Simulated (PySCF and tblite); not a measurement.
Values are calculated unless marked as measured or tabulated.
System: C4H11NSi, numbered as in [SiH3:1][CH2:2][C@@H:3]1[CH2:4][CH2:5][NH:6]1.

Two runs for the pyramidal inversion at N6 on the same GFN2-xTB geometries. The first, PBE0/pcSseg-1 + D3(BJ), IEF-PCM tetrahydrofuran, gave a barrier of 5.7 kcal/mol. The second was started with:

```json
{"job": {"kind": "nmr", "xc": "PBE0", "basis": "pcSseg-1", "solvent": "tetrahydrofuran", "grid": 0, "pop": false}, "charge": 0, "multiplicity": 1}
```

```
final grid: 13856 points
cycle   1  E = -502.7580788315  dE =  5.352e-01  |g| = 3.817e-01  |ddm| = 3.548e+00
cycle   2  E = -502.7507867948  dE =  7.292e-03  |g| = 4.301e-01  |ddm| = 7.647e-01
cycle   3  E = -502.7953431893  dE = -4.456e-02  |g| = 4.308e-02  |ddm| = 4.096e-01
cycle   4  E = -502.7956622960  dE = -3.191e-04  |g| = 1.629e-02  |ddm| = 4.428e-02
cycle   5  E = -502.7957127609  dE = -5.046e-05  |g| = 6.057e-03  |ddm| = 1.667e-02
cycle   6  E = -502.7957206557  dE = -7.895e-06  |g| = 8.645e-04  |ddm| = 5.428e-03
cycle   7  E = -502.7957208124  dE = -1.567e-07  |g| = 3.004e-04  |ddm| = 9.816e-04
cycle   8  E = -502.7957208334  dE = -2.093e-08  |g| = 4.470e-05  |ddm| = 3.046e-04
cycle   9  E = -502.7957208340  dE = -5.982e-10  |g| = 5.828e-06  |ddm| = 8.859e-05
converged SCF energy = -502.7957208340

GIAO shielding tensors (ppm)
atom      isotropic    diamagn.    paramagn.     s11        s22        s33       span
```

(1) What is wrong with the second run, and what did it give?

Answers

(1) Its fault: integration grid far too coarse. It ran through; the barrier from its energies is 5.5 kcal/mol, off by -0.2.

Of two timed runs behind this (inputs of 17 atoms), the shorter needed 82 s of wall time and the longer 1.9 min, on one thread of Arm Neoverse V1. The hosts were shared with other jobs, which can slow a run.
